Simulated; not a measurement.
Results of a calculation; reference values are marked as such.
Species: C3+. Configuration: [He] 3s1 (not the ground configuration). Level of theory: Dirac Kohn-Sham, exchange-only B88, spin-unpolarised, spherical densities, finite nucleus; Fermi nuclear charge, rms radius 2.4702 fm (a radial shooting solver on a logarithmic mesh with Libxc functionals).

Normalised radial functions P(r) = r R(r) (large component), r in bohr:

```
   r/bohr * 2s1/2, o 2p1/2, + 3s1/2 (the largest magnitude, 0.952, reaches the edge; | marks zero, & curves that meet)
  0.01639                             o + *
  0.01833                             o + *
   0.0205                             o + *
  0.02293                             o +  *
  0.02565                             o  + *
  0.02869                             o  +  *
  0.03209                             o  +  *
   0.0359                             o  +   *
  0.04015                             o   +  *
  0.04491                             |o  +   *
  0.04983                             |o  +    *
  0.05574                             |o   +   *
  0.06234                             |o   +    *
  0.06973                             |o   +     *
  0.07799                             |o    +    *
  0.08724                             | o   +     *
  0.09758                             | o   +     *
   0.1091                             |  o  +      *
   0.1221                             |  o  +      *
   0.1365                             |   o +      *
   0.1527                             |    o+      *
   0.1708                             |     &      *
   0.1911                             |     +o    *
   0.2137                             |    +  o  *
    0.239                             |   +    &
   0.2674                             |  +   *  o
   0.2991                             | +  *      o
   0.3345                             |+*           o
   0.3741                            &|               o
   0.4185                         *+  |                 o
   0.4681                     *   +   |                  o
   0.5236                 *     +     |                    o
   0.5856             *       +       |                      o
    0.655          *        +         |                       o
   0.7326       *          +          |                         o
   0.8195    *             +          |                         o
   0.9166   *              +          |                         o
    1.025  *                +         |                         o
    1.147  *                  +       |                       o
    1.283    *                   +    |                     o
    1.435       *                   + |                   o
    1.605          *                  |  +             o
     1.78             *               |      +      o
    1.991                *            |          &
    2.228                   *         |        o     +
    2.491                      *      |     o           +
    2.787                        *    |   o              +
    3.117                          *  |  o               +
    3.486                           * | o              +
      3.9                            *|o            +
    4.362                             &          +
    4.879                             &      +
    5.457                             &    +
    6.104                             &  +
    6.827                             &+
    7.636                             &+
    8.541                             &
    9.553                             &
```

2s1/2 (empty): eigenvalue -60.124 eV, 1 radial node at r = 0.366 bohr, <r> = 1.24 bohr, 90 % of the charge inside 1.92 bohr. 2p1/2 (empty): eigenvalue -53.195 eV, 0 radial nodes, <r> = 1.12 bohr, 90 % of the charge inside 1.83 bohr. 3s1/2: eigenvalue -23.869 eV, 2 radial nodes at r = 0.353, 1.50 bohr, <r> = 2.99 bohr, 90 % of the charge inside 4.31 bohr.

Time and hardware: the calculation behind this took 0.08 s of wall time on one thread (processor not recorded).
